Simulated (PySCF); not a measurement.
Compound: C₆H₈N₂.
Bonds: C1–C2 (double), C2–C3, C3–N4 (aromatic), N4–C5 (aromatic), C5–C6 (aromatic), C6–N7 (aromatic), N7–C8, C3–N7 (aromatic). Hydrogens: H9, H10 on C1; H11 on C2; H12 on C5; H13 on C6; H14, H15, H16 on C8.

Structure optimised with GFN2-xTB, isolated species.

**Question.** What internal coordinates does the optimisation give?

**Answer.** 
```json
{"bond": "C1=C2", "length (Å)": "1.329"}
{"bond": "C2–C3", "length (Å)": "1.441"}
{"bond": "C3–N4", "length (Å)": "1.318"}
{"bond": "N4–C5", "length (Å)": "1.349"}
{"bond": "C5–C6", "length (Å)": "1.368"}
{"bond": "C6–N7", "length (Å)": "1.363"}
{"bond": "N7–C8", "length (Å)": "1.436"}
{"bond": "C3–N7", "length (Å)": "1.369"}
{"bond": "C1–H9", "length (Å)": "1.075"}
{"bond": "C1–H10", "length (Å)": "1.076"}
{"bond": "C2–H11", "length (Å)": "1.082"}
{"bond": "C5–H12", "length (Å)": "1.071"}
{"bond": "C6–H13", "length (Å)": "1.071"}
{"bond": "C8–H14, C8–H15, C8–H16", "length (Å)": "1.092"}
```

Bonds in one row agree within 0.01 Å and their mean is given. A selection of angles:
```json
{"angle": "C1–C2–C3", "degrees": "123.0"}
{"angle": "C2–C3–N4", "degrees": "125.6"}
{"angle": "C2–C3–N7", "degrees": "123.6"}
{"angle": "N4–C3–N7", "degrees": "110.8"}
{"angle": "C3–N4–C5", "degrees": "106.4"}
{"angle": "N4–C5–C6", "degrees": "110.1"}
{"angle": "C5–C6–N7", "degrees": "106.2"}
{"angle": "C6–N7–C8", "degrees": "125.8"}
{"angle": "C3–N7–C6", "degrees": "106.6"}
{"angle": "C3–N7–C8", "degrees": "127.6"}
```

Torsions: C1–C2–C3–N4 0° (synperiplanar).

The 3 C–C bonds span 1.329 Å (C1=C2, drawn double) to 1.441 Å (C2–C3, drawn single), a spread of 0.112 Å. Of the pairs four or more bonds apart, C8···H11 is among the closest relative to their van der Waals radii: 2.69 Å, 93 % of the sum of Bondi's values. The 5-membered ring C3–N4–C5–C6–N7 has internal angles of 106.2° to 110.8°; it is planar, 0.00 Å rms from its mean plane, widest ring torsion 0°. The C–N distances run from 1.318 Å (C3–N4, aromatic) to 1.436 Å (N7–C8, drawn single), a spread of 0.118 Å. The 8 heavy atoms lie in one plane (0.001 Å rms). N7 (pyrrole-type nitrogen) is planar (angles 127.6°, 125.8° and 106.6°, sum 360.0°, 0.00 Å off the plane of its three neighbours).

Point group: Cs (tolerance 0.08 Å). GFN2-xTB frequencies: not computed here. The numbers are those of one conformer.

Cost: the TDDFT CAM-B3LYP/def2-SVPD run behind this (16 atoms in its input) took 53 s on one thread of Intel Xeon Platinum 8375C, with a peak memory of 1 GiB. The host was shared with other jobs.
